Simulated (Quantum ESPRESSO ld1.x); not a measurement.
Input (ld1.x (Quantum ESPRESSO 7.5)):

```
 &input
    atom='U',
    iswitch=1,
    rel=1,
    lsd=1,
    dft='PZ',
    config='[Kr] 4d10 4f14 5s2',
    verbosity='high',
    prefix='ld1',
    max_out_wfc=37,
    file_charge='ld1.rho',
 /
```

It prints:

```
     Program LD1 v.7.5 starts

     --------------------------- All-electron run ----------------------------

     scalar relativistic calculation

     atomic number is 92.00
     dft =PZ   lsd =1 sic =0 latt =0  beta=0.20 tr2=1.0E-14
     Exchange-correlation= PZ
                           (   1   1   0   0   0   0   0)
     mesh =2141 r(mesh) =  99.30654 a.u. xmin = -8.00 dx = 0.00800
     1 Ry =  13.60569312 eV, c = 137.03599908

     n l     nl                  e(Ry)          e(Ha)          e(eV)
     1 0     1S 1( 1.00)   -8591.944984627   -4295.972492314-116899.3667905
     2 0     2S 1( 1.00)   -1657.822114349    -828.911057174 -22555.8189403
     2 1     2P 1( 3.00)   -1387.700867675    -693.850433838 -18880.6321521
     3 0     3S 1( 1.00)    -464.108639588    -232.054319794  -6314.5197260
     3 1     3P 1( 3.00)    -389.101921583    -194.550960792  -5294.0013386
     4 0     4S 1( 1.00)    -162.057500401     -81.028750200  -2204.9046187
     4 1     4P 1( 3.00)    -137.287469787     -68.643734894  -1867.8911836
     3 2     3D 1( 5.00)    -324.404932543    -162.202466272  -4413.7539598
     4 2     4D 1( 5.00)    -112.551963633     -56.275981816  -1531.3474776
     4 3     4F 1( 7.00)     -86.475978698     -43.237989349  -1176.5656287
     5 0     5S 1( 1.00)     -76.900395497     -38.450197749  -1046.2831822
     1 0     1S 2( 1.00)   -8591.944984627   -4295.972492314-116899.3667905
     2 0     2S 2( 1.00)   -1657.822114349    -828.911057174 -22555.8189403
     2 1     2P 2( 3.00)   -1387.700867675    -693.850433838 -18880.6321521
     3 0     3S 2( 1.00)    -464.108639588    -232.054319794  -6314.5197260
     3 1     3P 2( 3.00)    -389.101921583    -194.550960792  -5294.0013386
     4 0     4S 2( 1.00)    -162.057500401     -81.028750200  -2204.9046187
     4 1     4P 2( 3.00)    -137.287469787     -68.643734894  -1867.8911836
     3 2     3D 2( 5.00)    -324.404932543    -162.202466272  -4413.7539598
     4 2     4D 2( 5.00)    -112.551963633     -56.275981816  -1531.3474776
     4 3     4F 2( 7.00)     -86.475978698     -43.237989349  -1176.5656287
     5 0     5S 2( 1.00)     -76.900395497     -38.450197749  -1046.2831822

     final scf error:  7.4E-15 reached in  23 iterations

     Etot =  -55133.082894 Ry,  -27566.541447 Ha, -750123.806782 eV
     Total magnetization:    0.00 Bohr mag.

     Ekin =   65036.101600 Ry,   32518.050800 Ha,  884861.240282 eV
     Encl = -135761.630071 Ry,  -67880.815036 Ha,-1847131.076625 eV
     Eh   =   16441.952574 Ry,    8220.976287 Ha,  223704.161062 eV
     Exc  =    -849.506997 Ry,    -424.753498 Ha,  -11558.131502 eV

     normalization and overlap integrals

     s(1S/1S) =  1.000000  <r> =   0.0136  <r2> =    0.0003  r(max) =   0.0081
     s(1S/2S) = -0.054202
     s(1S/3S) = -0.023716
     s(1S/4S) = -0.012145
     s(1S/5S) = -0.006760
     s(2S/2S) =  1.000000  <r> =   0.0573  <r2> =    0.0039  r(max) =   0.0481
     s(2S/3S) = -0.015630
     s(2S/4S) = -0.007606
     s(2S/5S) = -0.004180
     s(2P/2P) =  1.000000  <r> =   0.0534  <r2> =    0.0035  r(max) =   0.0413
     s(2P/3P) = -0.011774
     s(2P/4P) = -0.005481
     s(3S/3S) =  1.000000  <r> =   0.1477  <r2> =    0.0250  r(max) =   0.1362
     s(3S/4S) = -0.005658
     s(3S/5S) = -0.002979
     s(3P/3P) =  1.000000  <r> =   0.1519  <r2> =    0.0268  r(max) =   0.1395
     s(3P/4P) = -0.004661
     s(4S/4S) =  1.000000  <r> =   0.3177  <r2> =    0.1138  r(max) =   0.3031
     s(4S/5S) = -0.002193
     s(4P/4P) =  1.000000  <r> =   0.3410  <r2> =    0.1318  r(max) =   0.3231
     s(3D/3D) =  1.000000  <r> =   0.1380  <r2> =    0.0222  r(max) =   0.1142
     s(3D/4D) = -0.003449
     s(4D/4D) =  1.000000  <r> =   0.3510  <r2> =    0.1413  r(max) =   0.3257
     s(4F/4F) =  1.000000  <r> =   0.3408  <r2> =    0.1344  r(max) =   0.2798
     s(5S/5S) =  1.000000  <r> =   0.6119  <r2> =    0.4167  r(max) =   0.6030
     s(1S/1S) =  1.000000  <r> =   0.0136  <r2> =    0.0003  r(max) =   0.0081
     s(1S/2S) = -0.054202
     s(1S/3S) = -0.023716
     s(1S/4S) = -0.012145
     s(1S/5S) = -0.006760
     s(2S/2S) =  1.000000  <r> =   0.0573  <r2> =    0.0039  r(max) =   0.0481
     s(2S/3S) = -0.015630
     s(2S/4S) = -0.007606
     s(2S/5S) = -0.004180
     s(2P/2P) =  1.000000  <r> =   0.0534  <r2> =    0.0035  r(max) =   0.0413
     s(2P/3P) = -0.011774
     s(2P/4P) = -0.005481
     s(3S/3S) =  1.000000  <r> =   0.1477  <r2> =    0.0250  r(max) =   0.1362
     s(3S/4S) = -0.005658
     s(3S/5S) = -0.002979
     s(3P/3P) =  1.000000  <r> =   0.1519  <r2> =    0.0268  r(max) =   0.1395
     s(3P/4P) = -0.004661
     s(4S/4S) =  1.000000  <r> =   0.3177  <r2> =    0.1138  r(max) =   0.3031
     s(4S/5S) = -0.002193
     s(4P/4P) =  1.000000  <r> =   0.3410  <r2> =    0.1318  r(max) =   0.3231
     s(3D/3D) =  1.000000  <r> =   0.1380  <r2> =    0.0222  r(max) =   0.1142
     s(3D/4D) = -0.003449
     s(4D/4D) =  1.000000  <r> =   0.3510  <r2> =    0.1413  r(max) =   0.3257
     s(4F/4F) =  1.000000  <r> =   0.3408  <r2> =    0.1344  r(max) =   0.2798
     s(5S/5S) =  1.000000  <r> =   0.6119  <r2> =    0.4167  r(max) =   0.6030

     ------------------------ End of All-electron run ------------------------
```

Run on one thread of a shared host, so times are rough (Intel(R) Xeon(R) Processor @ 2.60GHz): 0.75 s of CPU time, 0.77 s wall, 23 iterations on 2141 mesh points.
